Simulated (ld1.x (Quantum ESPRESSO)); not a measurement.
Building the RRKJ potential for Eu (Z = 63) (PBE, scalar-relativistic).

Input for ld1.x (Quantum ESPRESSO) 7.5:

```
&input
   title='Eu', zed=63., rel=1, dft='PBE', iswitch=3,
   config='[Xe] 4f7 5d0 6s2 6p0',
   nld=4, rlderiv=3.70, eminld=-4.0, emaxld=5.0, deld=0.02
 /
 &inputp
   pseudotype=2, tm=.false., rho0=0.001, lloc=3,
   nlcc=.false.,
   file_pseudopw='Eu.UPF', file_wfcaegen='ae.wfc', file_wfcncgen='nc.wfc', file_beta='beta', file_chi='chi'
 /
4
6S  1  0   2.00   0.00  3.40  3.40  0.0
5P  2  1   6.00   0.00  1.95  1.95  0.0
5D  3  2   0.00   0.00  2.90  2.90  0.0
4F  4  3   7.00   0.00  1.60  1.60  0.0
 &test
   configts(1)='4f7 5p6 5d0 6s2 6p0'
 /
```

Command:

```bash
ld1.x < Eu.in > Eu.out
```

Output (shortened: banner, matrices, multipoles, cross overlaps and the repeated all-electron block are left out):

```
[... start of the log left out ...]

     normalization and overlap integrals

     s(1S/1S) =  1.000000  <r> =   0.0223  <r2> =    0.0007  r(max) =   0.0142
     s(2S/2S) =  1.000000  <r> =   0.0951  <r2> =    0.0107  r(max) =   0.0806
     s(2P/2P) =  1.000000  <r> =   0.0839  <r2> =    0.0086  r(max) =   0.0652
     s(3S/3S) =  1.000000  <r> =   0.2495  <r2> =    0.0711  r(max) =   0.2275
     s(3P/3P) =  1.000000  <r> =   0.2480  <r2> =    0.0713  r(max) =   0.2247
     s(4S/4S) =  1.000000  <r> =   0.5660  <r2> =    0.3615  r(max) =   0.5256
     s(4P/4P) =  1.000000  <r> =   0.5994  <r2> =    0.4086  r(max) =   0.5526
     s(3D/3D) =  1.000000  <r> =   0.2259  <r2> =    0.0600  r(max) =   0.1839
     s(5S/5S) =  1.000000  <r> =   1.3808  <r2> =    2.1470  r(max) =   1.2298
     s(5P/5P) =  1.000000  <r> =   1.6302  <r2> =    3.0277  r(max) =   1.4111
     s(4D/4D) =  1.000000  <r> =   0.6541  <r2> =    0.4967  r(max) =   0.5737
     s(4F/4F) =  1.000000  <r> =   0.9778  <r2> =    1.3493  r(max) =   0.5956
     s(5D/5D) =  1.000000  <r> =   3.3753  <r2> =   14.4915  r(max) =   2.1584
     s(6S/6S) =  1.000000  <r> =   4.2666  <r2> =   20.7166  r(max) =   3.6034
     s(6P/6P) =  1.000000  <r> =   6.0331  <r2> =   41.9713  r(max) =   4.9252

     ------------------------ End of All-electron run ------------------------

     --------------------- Generating NC pseudopotential ---------------------

      Generating local pot.: lloc=3, matching radius rcloc =   1.6000
     Message from routine compute phi:
     negative determinant

      ld=   0.066039 f2ae  0.198474 faenor  0.312314
           0        1262        1261   100.16965250934959

 %%%%%%%%%%%%%%%%%%%%%%%%%%%%%%%%%%%%%%%%%%%%%%%%%%%%%%%%%%%%%%%%%%%%%%%%%%%%%%
     Error in routine compute_chi (1):
     n is too large
 %%%%%%%%%%%%%%%%%%%%%%%%%%%%%%%%%%%%%%%%%%%%%%%%%%%%%%%%%%%%%%%%%%%%%%%%%%%%%%

     stopping ...
```

The run stopped because the Bessel-function wave could not be built (negative determinant in compute_phi), and the routine for χ then failed on it.

The run took about 0.14 s on one core of a shared server CPU.
